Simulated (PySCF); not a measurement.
**Finite-field polarisability of Tc²⁺ (technetium, charge +2)**

[Kr] 4d5, high-spin 6S determinant. Computed with PySCF 2.14 in def2-QZVPPD with the def2 core potential (28 electrons), with a scalar-relativistic core potential. Frozen: 4s2 4p6. Energy changes in a uniform field (μhartree):

```
axis  F (au)        HF       MP2      CCSD   CCSD(T)
   x   0.005  -100.958  -102.094  -102.382  -102.582
   x    0.01  -404.000  -408.555  -409.707  -410.511
```

(1) Derive α along x at CCSD(T) from the two fields.

(2) And the mean polarisability at each level?

## Answers

(1) With ΔE = −αF²/2 − γF⁴/24, α = −(16 ΔE(F) − ΔE(2F))/(6F²) = 8.205 bohr³.

(2) HF 8.076, MP2 8.166, CCSD 8.189, CCSD(T) 8.205 bohr³.
